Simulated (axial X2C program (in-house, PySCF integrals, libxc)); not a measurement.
Spin–orbit effects down a group: molecules with F (ions), PBE0

Calculated with an axial X2C code built on PySCF integrals, spin-free (one-electron X2C) or two-component (2c: spin–orbit coupling with atomic mean-field Coulomb and Gaunt terms, which also bring small scalar terms), in Dyall basis sets with cores contracted in-house; open shells are unrestricted.

Basis sets: At dyall-cv3z, Br dyall-cv3z, Cl dyall-av3z, F dyall-av3z, I dyall-cv3z.

```json
{"molecule": "ClF⁺", "spin-free state": "M_S = 1/2, Λ = 1", "Re (Å)": "1.535", "ωe (cm⁻¹)": "974.5", "De (eV)": "2.97", "2c state": "Ω = 3/2", "Re 2c (Å)": "1.535", "ωe 2c (cm⁻¹)": "974.1", "De 2c (eV)": "3.00"}
{"molecule": "BrF⁺", "spin-free state": "?", "Re (Å)": "?", "ωe (cm⁻¹)": "?", "De (eV)": "?", "2c state": "?", "Re 2c (Å)": "?", "ωe 2c (cm⁻¹)": "?", "De 2c (eV)": "?"}
{"molecule": "IF⁺", "spin-free state": "M_S = 1/2, Λ = 1", "Re (Å)": "1.832", "ωe (cm⁻¹)": "731.9", "De (eV)": "2.77", "2c state": "Ω = 3/2", "Re 2c (Å)": "1.840", "ωe 2c (cm⁻¹)": "716.7", "De 2c (eV)": "2.75"}
{"molecule": "AtF⁺", "spin-free state": "M_S = 1/2, Λ = 1", "Re (Å)": "1.925", "ωe (cm⁻¹)": "678.2", "De (eV)": "2.60", "2c state": "Ω = 3/2", "Re 2c (Å)": "1.966", "ωe 2c (cm⁻¹)": "620.5", "De 2c (eV)": "n/a"}
```

**Question.** Estimate the 2c Re and ωe of BrF⁺ as the mean of its neighbours in the table.

**Answer.** Re ≈ 1.688 Å, ωe ≈ 845.4 cm⁻¹. The PBE0 runs give the row below, so the estimate misses by 0.014 Å and 33.8 cm⁻¹.

| molecule | spin-free state | Re (Å) | ωe (cm⁻¹) | De (eV) | 2c state | Re 2c (Å) | ωe 2c (cm⁻¹) | De 2c (eV) |
| --- | --- | --- | --- | --- | --- | --- | --- | --- |
| BrF⁺ | M_S = 1/2, Λ = 1 | 1.671 | 816.1 | 2.70 | Ω = 3/2 | 1.673 | 811.6 | 2.74 |

Fragments in 2c: Cl+ + F, Br+ + F, I+ + F, At+ + F. Each entry is the lowest single determinant of a limited PBE0 search at one distance. De goes to single-determinant-based atoms at the same level (for ions the charge split of lowest energy) and is withheld (n/a) where an atom does not fit its ground term or J level. Main or longest-lived isotopes. Some light 2c atoms are not at their ground J level, so De misses part of their lowering (0.04 eV or less). The functionals have no current term, which raises determinants with orbital currents.

Run times: 8 timed runs behind this (inputs of 2 atoms) took 1.8 to 14 s of wall time each (median 5.8 s), on one thread of various Arm Neoverse and Intel Xeon processors. The hosts were shared with other jobs.
